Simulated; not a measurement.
CH$_{6}$BF$_{2}$NSi (`B[C@@H](F)[Si@@H](N)F`). Charge 0, multiplicity 1.

Cartesian coordinates in Å:
```
B -1.231 -1.524 -0.600
C 0.056 -0.707 -0.711
F 0.193 0.089 -1.858
Si 0.171 0.432 0.816
N 1.193 1.698 0.369
F -1.321 0.886 1.200
H -2.138 -1.388 -1.362
H -1.316 -2.276 0.327
H 0.954 -1.337 -0.625
H 0.682 -0.274 2.009
H 1.204 2.027 -0.583
H 1.551 2.375 1.020
```

(1) List the harmonic frequencies (cm⁻¹, unscaled) at PBE0-D4/def2-TZVP. (Estimate.)

(2) Is this a minimum?

(3) Give the ideal-gas thermochemistry at 298.15 K and 1 bar (rigid rotor, harmonic oscillator; point group C1, symmetry number 1).

(4) And at 400, 500, 600, 800 and 1000 K?

## Answers

(1) Computed: 54, 122, 167, 211, 270, 303, 354, 372, 395, 451, 615, 714, 780, 831, 843, 890, 911, 963, 997, 1050, 1098, 1230, 1312, 1570, 2261, 2593, 2689, 3024, 3616, 3715.

(2) Yes, all 30 modes are real.

(3) Zero-point energy 205.7 kJ/mol; H(298) − E = 230.3 kJ/mol; entropy 370.9 J/(mol·K), of which translation 167.4, rotation 114.7, vibration 88.8; G(298) − E = 119.7 kJ/mol. Modes under 100 cm⁻¹ are hindered rotations or soft bends, so the harmonic entropy is rough.

(4) 
```
T (K)  H − E (kJ/mol)  S (J/mol/K)  G − E (kJ/mol)
  400           245.0        413.2            79.8
  500           261.7        450.3            36.5
  600           280.0        483.7           -10.2
  800           320.4        541.6          -112.9
 1000           364.4        590.7          -226.2
```

Wall-clock times of runs on this molecule (12 atoms): PBE0-D4/def2-TZVP relaxation, 60 s; PBE0-D4/def2-TZVP vibrational analysis, 3.5 min. They ran on 4 threads (processor not recorded). The program was a development build.
